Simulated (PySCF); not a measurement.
Screening by computed properties: pick the candidate that meets the target.

Each SMILES stands for a single optimised conformer of the isolated species, non-relativistic unless stated; the electronic structure was computed with PySCF and density fitting.

Dipoles, sizes and rotational constants follow the conformer. The torsions of the flexible species, by atom-mapped SMILES:
- `[F:1][CH2:2][C:3]([F:4])([F:5])[F:6]`: F1–C2–C3–F4 61°
- `[CH3:1][PH:2][c:3]1[cH:4][cH:5][cH:6][c:7]([CH3:8])[cH:9]1`: C1–P2–C3–C4 -103°
- `[CH3:1][CH:2]([CH3:3])[c:4]1[cH:5][cH:6][p:7][cH:8][cH:9]1`: C1–C2–C4–C5 -62°
- `[CH3:1][CH2:2][N:3]([SiH3:4])[SiH2:5][CH2:6][CH2:7][C:8]#[N:9]`: C1–C2–N3–Si4 83°, C2–N3–Si5–C6 -152°, N3–Si5–C6–C7 55°, Si5–C6–C7–C8 -177°
- `[CH3:1][N:2]([SiH3:3])[C:4](=[O:5])[Si@H:6]([NH2:7])[SiH3:8]`: C1–N2–C4–O5 179°, N2–C4–Si6–N7 52°, H–N7–Si6–C4 49°, H–N7–Si6–C4 -174°
- `[CH2:1]=[CH:2][c:3]1[pH:4][cH:5][cH:6][c:7]1[CH2:8][CH3:9]`: C1–C2–C3–P4 -6°, C6–C7–C8–C9 99°

(1) Wanted: dipole moment between 1.3 D and 2.2 D (PBE0/pcSseg-1) and HOMO–LUMO gap below 7 eV (PBE0/pcSseg-1), at GFN2-xTB geometries. Which candidate meets both?
A. `C=Cc1[pH]ccc1CC`
B. `CCN([SiH3])[SiH2]CCC#N`
C. `FCC(F)(F)F`
D. `CN([SiH3])C(=O)[Si@H](N)[SiH3]`
E. `CC(C)c1ccpcc1`
F. `CPc1cccc(C)c1`

Answers

(1) F. Computed values:
| species | dipole moment | HOMO–LUMO gap |
| --- | --- | --- |
| C=Cc1[pH]ccc1CC | 1.23 D | 4.54 eV |
| CPc1cccc(C)c1 | 1.39 D | 6.15 eV |
| FCC(F)(F)F | 2.05 D | 11.88 eV |
| CC(C)c1ccpcc1 | 2.29 D | 5.55 eV |
| CN([SiH3])C(=O)[Si@H](N)[SiH3] | 3.70 D | 6.28 eV |
| CCN([SiH3])[SiH2]CCC#N | 4.78 D | 7.44 eV |

Timing: 6 timed runs behind this (PBE0/pcSseg-1 NMR shielding; inputs of 8 to 23 atoms) took 5.4 s to 2.6 min of wall time each (median 56 s), on one thread of various Arm Neoverse and Intel Xeon processors (where recorded). Some hosts were shared, so the times are rough.
